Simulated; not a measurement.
The numbers below are computed, except where a source is named.
The nickel ion Ni4+, configuration [Ar] 3d6. Code: a radial shooting solver on a logarithmic mesh with Libxc functionals. Model: non-relativistic Kohn-Sham, PBEsol, spin-polarised, spherical densities, point nucleus; open shells are filled with parallel spins first.

Local quantities along the radius. ELF = 1/(1 + alpha^2) is the electron localisation function; alpha = (tau - tau_W)/tau_unif compares the Pauli kinetic energy density with that of the uniform gas (summed over spins).

```
   r/bohr * ELF (the largest magnitude, 1, reaches the edge; | marks zero)
 0.001787 |                                                      *
 0.002272 |                                                      *
 0.002865 |                                                      *
 0.003642 |                                                      *
 0.004593 |                                                      *
 0.005839 |                                                      *
 0.007423 |                                                      *
 0.009362 |                                                      *
   0.0119 |                                                      *
  0.01513 |                                                      *
  0.01908 |                                                      *
  0.02426 |                                                      *
  0.03059 |                                                     *
  0.03889 |                                                   *
  0.04943 |                                           *
  0.06234 |                            *
  0.07925 |                *
   0.1007 |                 *
   0.1271 |                              *
   0.1615 |                                         *
   0.2037 |                                            *
    0.259 |                                   *
   0.3292 |              *
   0.4151 |            *
   0.5278 |                               *
   0.6656 |                                          *
   0.8461 |                                          *
    1.076 |                                  *
    1.356 |                 *
    1.724 |    *
    2.192 |*
    2.765 *
```

On this mesh the ELF has minima near r = 0.089, 0.37 bohr, which separate the shells, and maxima near 0.20 (0.81), 0.75 (0.79).

The run behind this needed 0.17 s of wall time on one thread (processor not recorded).
